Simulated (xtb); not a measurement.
trifluoromethane (CHF₃), singlet, geometry from GFN2-xTB, atoms displaced at random by about 0.02 Å a coordinate. Base run: GFN2-xTB (xtb 6.7.1).

Input for xtb:
```
$ xtb mol.xyz --gfn 2 --opt --json

# file mol.xyz
5

C     -0.03062998    -0.00777320     0.33132939
H      0.01070582    -0.01297223     1.43571505
F      0.02952790     1.23571635    -0.13256080
F      1.08416592    -0.69116750    -0.11796642
F     -1.13024190    -0.59737559    -0.09940404
```

Each row names what was changed in the base input (with any setting that the change needs).

| change | ΔE vs base (kcal/mol) | optimiser steps |
|---|---|---|
| base | 0.000 | 6 |
| opt level = lax | 0.000 | 5 |
| opt level = crude | 0.012 | 4 |
| opt level = sloppy | 0.012 | 4 |
| alpb = acetonitrile | -0.418 | 6 |
| opt level = extreme | 0.000 | 7 |
| engine = inertial | 0.002 | - |
| opt level = loose | 0.000 | 5 |
| alpb = toluene | -0.96 | 6 |
| engine = lbfgs | 0.000 | - |
